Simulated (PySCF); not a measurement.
C2H5FO2Si, SMILES FC1([SiH3])OCO1.

Geometry: B3LYP-D3(BJ)/def2-SVP. The structure was generated by enumeration, and PubChem lists no compound with its InChIKey, so it may never have been made.

These are r2SCAN/def2-TZVP (PySCF) values and carry that method's errors.

Gas-phase values at a fixed geometry.

Problem. Estimate the frontier levels, gap, dipole moment and polarisability. (Estimate from the structure and the level; the computed values follow.)

Solution. 
| Item | Value |
|---|---|
| highest occupied level | -6.86 eV |
| lowest empty level | -0.30 eV |
| orbital gap | 6.56 eV |
| dipole moment | 1.77 D |
| quadrupole, principal values (traceless, Buckingham form, about the centre of nuclear charge) | -6.41, -2.62, 9.03 D·Å |
| mean static polarisability | 57.4 bohr³ (8.51 Å³) |
| polarisability, principal values | 48.7, 53.7, 69.9 bohr³ |
